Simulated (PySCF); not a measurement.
Match the calculated data to a structure.

All candidates are C4H13PSi2.

- XPS: Si2p3/2 105.8, Si2p3/2 105.8, P2p3/2 135.9, C1s 289.8, C1s 289.9, C1s 290.0, C1s 290.5, Si1s 1845.5, Si1s 1845.5, P1s 2149.4 eV [ΔSCF SCAN, pcX-2 on the ionised atom, pcseg-1 elsewhere, spin-free X2C, 2p3/2 from a spin–orbit splitting computed afterwards within the 2p shell]
- NMR, other nuclei: isotropic shieldings of nuclei other than C and H, by class: 398 (1 Si), 407 (1 Si), 595 (1 P) ppm [GIAO KT3/pcSseg-1]
- Polarisability: 128.7 au [CAM-B3LYP/def2-SVPD]
- 13C NMR: chemical shifts (computed TMS as zero) by class: 27.2 (1 C), 18.5 (1 C), 18.5 (1 C), -6.4 (1 C) ppm [GIAO KT3/pcSseg-1]
- UV, strongest line: among the 10 lowest singlet transitions: S6 at 6.96 eV (178 nm, f = 0.156) [TDDFT CAM-B3LYP/def2-SVPD]
- Valence photoelectron: vertical ionisation energy: 8.93 eV [ΔSCF CAM-B3LYP/def2-SVPD]
- Rotational structure: rotational constants A, B, C: 1.704, 1.206, 0.892 GHz [PBE0-D3(BJ)/def2-SVP]
- Dipole: 0.68 D [CAM-B3LYP/def2-SVPD]
- UV, first state: lowest singlet excitation: 6.16 eV (201 nm, f = 0.075) [TDDFT CAM-B3LYP/def2-SVPD]

The electronic properties come from PySCF, for the isolated species, density fitting. Levels stand in brackets. Isolated species at its PBE0-D3(BJ)/def2-SVP geometry (one conformer only). Each NMR value is the plain mean over a class of atoms that symmetry, rotation or inversion makes alike.

Task: Which candidate is it?
A. `C[Si@@H]1CCC[Si@H]1P`
B. `C=C(C)[SiH2]P[SiH2]C`
C. `[SiH3]P[SiH2]C1CCC1`
D. `C[Si@@H]1CCC[Si@@H]1P`

Result: D. It is `C[Si@@H]1CCC[Si@@H]1P`. Numbering: `[CH3:1][Si@@H:2]1[CH2:3][CH2:4][CH2:5][Si@@H:6]1[PH2:7]`. 4 carbons fall into 4 classes; from least to most shielded: ring CH2 carbon [C4] (27.2 ppm), ring sp3 carbon bound to silicon [C3] (18.5 ppm), ring sp3 carbon bound to silicon [C5] (18.5 ppm), Si-methyl carbon [C1] (-6.4 ppm). The other shieldings belong to: 398 ppm, SiH silicon [Si2]; 407 ppm, SiH silicon [Si6]; 595 ppm, three-coordinate phosphorus [P7]. The core levels belong to: Si2p3/2 105.8 eV, SiH silicon [Si2]; Si2p3/2 105.8 eV, SiH silicon [Si6]; P2p3/2 135.9 eV, three-coordinate phosphorus [P7]; C1s 289.8 eV, sp3 carbon bound to silicon [C3]; C1s 289.9 eV, sp3 carbon bound to silicon [C5]; C1s 290.0 eV, Si-methyl carbon [C1]; C1s 290.5 eV, ring CH2 carbon [C4]; Si1s 1845.5 eV, SiH silicon [Si2]; Si1s 1845.5 eV, SiH silicon [Si6]; P1s 2149.4 eV, three-coordinate phosphorus [P7]. The first electron is taken from the HOMO, whose largest Löwdin shares are 0.27 on the three-coordinate phosphorus, 0.24 on an SiH silicon, 0.18 on an SiH silicon and 0.07 on an sp3 carbon bound to silicon. The optimised geometry has point group C1 and is an asymmetric top.

The others, at the same levels:
- `C=C(C)[SiH2]P[SiH2]C` fails: its computed 13C shifts are 135.5 (1 C), 126.7 (1 C), 27.1 (1 C), -3.4 (1 C) ppm, core binding energies are Si2p3/2 106.2, Si2p3/2 106.4, P2p3/2 135.5, C1s 289.9, C1s 290.0, C1s 290.2, C1s 290.7, Si1s 1846.0, Si1s 1846.2, P1s 2149.0 eV and static isotropic polarisability is 135.1 au (against 128.7 au).
- `C[Si@@H]1CCC[Si@H]1P` fails: its computed strongest line among the 10 lowest singlet transitions is S8 at 7.28 eV (170 nm, f = 0.200) (against S6 at 6.96 eV), static isotropic polarisability is 130.4 au (against 128.7 au) and rotational constant A is 1.956 GHz (against 1.704 GHz).
- `[SiH3]P[SiH2]C1CCC1` fails: it has 3 carbon classes against 4; its computed 13C shifts are 32.0 (2 C), 29.2 (1 C), 25.4 (1 C) ppm, core binding energies are Si2p3/2 106.2, Si2p3/2 106.6, P2p3/2 135.6, C1s 290.0, C1s 290.5 (×2), C1s 290.5, Si1s 1846.0, Si1s 1846.4, P1s 2149.1 eV and vertical ionisation energy is 9.08 eV (against 8.93 eV).

Each candidate is one conformer, not necessarily the lowest. Dipoles, sizes and rotational constants follow the conformer. The torsions of the flexible species, by atom-mapped SMILES:
- `[CH2:1]=[C:2]([CH3:3])[SiH2:4][PH:5][SiH2:6][CH3:7]`: C1–C2–Si4–P5 -8°, C2–Si4–P5–Si6 178°, Si4–P5–Si6–C7 169°
- `[SiH3:1][PH:2][SiH2:3][CH:4]1[CH2:5][CH2:6][CH2:7]1`: Si1–P2–Si3–C4 -75°, P2–Si3–C4–C5 72°

The conformers of `C[Si@@H]1CCC[Si@@H]1P` and `C[Si@@H]1CCC[Si@H]1P` aren't listed.

Timing: 12 timed runs behind this (inputs of 20 atoms) needed 2.1 to 18 min of wall time each (median 8.4 min), on one thread of Intel Xeon Platinum 8259CL or Intel Xeon at 2.5 GHz. Of these: KT3/pcSseg-1 NMR shielding (3 runs), 2.2 to 2.4 min each; PBE0-D3(BJ)/def2-SVP geometry optimisation (2 runs), 2.1 to 6.5 min each; TDDFT CAM-B3LYP/def2-SVPD (4 runs), 8.7 to 18 min each. This isn't a like-for-like benchmark. The hosts were shared with other jobs.
